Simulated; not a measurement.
Values are calculated unless marked as measured or tabulated.
All-electron atom: Am17+ in [Xe] 4f14 5d10. Level of theory: scalar-relativistic Kohn-Sham, PBE, spin-polarised, spherical densities, finite nucleus; Fermi nuclear charge, rms radius 5.9048 fm (a radial shooting solver on a logarithmic mesh with Libxc functionals).

Normalised radial functions P(r) = r R(r), r in bohr:

r,5s,5p,5d
0.002309,0.2621,0.0239,0.0003
0.003006,0.2887,0.0360,0.0006
0.003946,0.3077,0.0544,0.0012
0.005138,0.3108,0.0806,0.0025
0.006744,0.2886,0.1188,0.0050
0.008781,0.2318,0.1694,0.0098
0.01153,0.1273,0.2364,0.0194
0.01501,-0.0206,0.3125,0.0368
0.0197,-0.2058,0.3893,0.0689
0.02565,-0.3756,0.4362,0.1217
0.03367,-0.4643,0.4128,0.2067
0.04384,-0.3798,0.2739,0.3207
0.05755,-0.0717,-0.0084,0.4529
0.07494,0.3541,-0.3541,0.5433
0.09758,0.6440,-0.5915,0.5077
0.1281,0.4723,-0.4782,0.2476
0.1668,-0.1887,0.0529,-0.2088
0.2189,-0.8530,0.6980,-0.6667
0.285,-0.7497,0.8147,-0.7417
0.3741,0.2533,0.1024,-0.2230
0.4872,1.2915,-0.9255,0.6270
0.6395,1.5292,-1.4654,1.2715
0.8327,0.9926,-1.1864,1.2720
1.093,0.3646,-0.5592,0.7826
1.423,0.0756,-0.1549,0.3012
1.868,0.0069,-0.0206,0.0615
2.432,0.0003,-0.0012,0.0062

5s: eigenvalue -667.24 eV, 4 radial nodes at r = 0.0145, 0.0603, 0.156, 0.353 bohr, <r> = 0.618 bohr, 90 % of the charge inside 0.868 bohr. 5p: eigenvalue -543.92 eV, 3 radial nodes at r = 0.0572, 0.163, 0.384 bohr, <r> = 0.688 bohr, 90 % of the charge inside 0.971 bohr. 5d: eigenvalue -416.06 eV, 2 radial nodes at r = 0.149, 0.403 bohr, <r> = 0.773 bohr, 90 % of the charge inside 1.11 bohr.

Timing: the run behind this took 0.29 s on one thread (processor not recorded).
